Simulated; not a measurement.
The numbers below are computed, except where a source is named.
Question: The mean radii <r> (bohr) of the occupied orbitals of an atom or ion are listed with their occupations. Code: a radial shooting solver on a logarithmic mesh with Libxc functionals. Model: Dirac Kohn-Sham, OLYP, spin-unpolarised, spherical densities, finite nucleus; Fermi nuclear charge, rms radius of each element as measured or else 0.836 A^(1/3) + 0.57 fm.

orbital  occ.      <r>
1s1/2       2  0.01554
2s1/2       2  0.06468
2p1/2       2  0.05291
2p3/2       4  0.06208
3s1/2       2   0.1681
3p1/2       2   0.1587
3p3/2       4   0.1753
3d3/2       4   0.1520
3d5/2       6   0.1571
4s1/2       2   0.3699
4p1/2       2   0.3702
4p3/2       4   0.4050
4d3/2       4   0.4075
4d5/2       6   0.4185
4f5/2       6   0.4251
5s1/2       2   0.8087
4f7/2       8   0.4311
5p1/2       2   0.8563
5p3/2       4   0.9409
5d3/2       4    1.115
5d5/2       6    1.148
7s1/2       2    3.563

Name the element and its charge. Open shells, if any, are shared by 2j + 1.

Answer: Z = 84, polonium, charge +4: Po4+ in [Xe] 4f14 5d10 7s2. The 1s radius gives Z: for a bare nucleus <r> = (2 gamma + 1)/(2Z) with gamma = sqrt(1 - (Z/c)^2), 0.01536 bohr for Z = 84, and screening makes it slightly larger (0.01554 here). The occupations add up to 80, and the charge is Z minus that.

The run behind this took 0.17 s of wall time on one thread of Arm Neoverse V2. The host was shared with other jobs, which can slow a run.
